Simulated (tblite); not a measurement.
Species: C6H7O3 (doublet state).
Z-matrix (Å and degrees, GFN2-xTB geometry), rows numbered from 1:
```
O 
C   1  1.2042
O   2  1.3364  1  127.15
C   3  1.3445  2  124.20  1     3.20
C   4  1.4950  3  120.00  2  -172.49
C   5  1.5423  4  104.72  3   155.25
C   6  1.5176  5  104.56  4    19.85
O   7  1.3901  6  114.82  5    50.86
C   8  1.4203  7   63.66  6   -98.74
H   2  1.0991  1  125.00  3  -179.43
H   5  1.0906  4  111.49  3    32.93
H   5  1.0958  4  110.23  3   -86.25
H   6  1.0890  5  112.02  4   140.71
H   6  1.0902  5  110.98  4   -97.62
H   7  1.0830  6  119.93  5  -162.48
H   9  1.0797  4  122.22  3    -9.75
```

Calculated harmonic vibrations of the isolated species, GFN2-xTB (tblite), most abundant isotopes, no scaling. This tight-binding method is rough: wavenumbers can miss measured ones by several per cent, in bad cases by 10 to 20. One conformer, not necessarily the lowest. Open shells enter through the occupations alone, without spin polarisation, and single modes of such species can be off by tens of per cent.

Harmonic wavenumbers (cm⁻¹): 62.3, 87.3, 175.2, 180.1, 321.0, 342.0, 369.6, 465.2, 520.0, 660.8, 763.9, 801.5, 841.5, 857.0, 872.0, 927.5, 953.6, 985.3, 1016.7, 1031.3, 1069.8, 1074.3, 1116.1, 1165.0, 1181.8, 1224.9, 1238.0, 1243.0, 1291.4, 1319.3, 1371.4, 1383.1, 1438.4, 1465.0, 1724.4, 2864.5, 2911.3, 2984.6, 2998.2, 3014.7, 3035.1, 3085.6.

A = 3515, B = 1251, C = 1011 MHz; mass 127.040 u (most abundant isotopes); point group C1, symmetry number 1; spin multiplicity 2.

Task: What is the zero-point energy?

Result: Half the sum of the wavenumbers: 26217 cm⁻¹ = 313.62 kJ/mol.

Task: Give the ideal-gas entropy at 200 K and 1 bar in the rigid-rotor, harmonic-oscillator model (classical rotation).

Result: Translation 160.97, rotation 114.98, vibration 52.86, spin (R ln 2) 5.76: S = 334.6 J/(mol K).

Task: And Cp and H(200 K) − H(0)?

Result: Cp = 94.54 J/(mol K), of which vibrations give 61.28 (their classical limit is 42 R = 349.2); H(200 K) − H(0) = 12.59 kJ/mol without the zero-point energy, 5.93 from vibrations.

Task: Which modes carry the vibrational entropy at 200 K?

Result: 62.3 cm⁻¹: 15.06; 87.3 cm⁻¹: 12.32; 175.2 cm⁻¹: 6.92; 180.1 cm⁻¹: 6.72; 321.0 cm⁻¹: 2.99; 342.0 cm⁻¹: 2.65 J/(mol K); the other 36 give 6.21 together.

Task: What must be added to the electronic energy to get the Gibbs energy at 200 K and 1 bar?

Result: ZPE + [H(200 K) − H(0)] − T·S = 313.62 + 12.59 − 66.92 = 259.29 kJ/mol.

Hindered rotation and anharmonicity are outside this model. Other conformers, if any are populated, would add a mixing term that is left out. The structure is chiral; the term R ln 2 for an equal mix with its mirror image is left out.

Time and hardware: the GFN2-xTB harmonic vibrations run behind this (16 atoms in its input) needed 0.54 s on one thread of Arm Neoverse V1. The host was shared with other jobs.
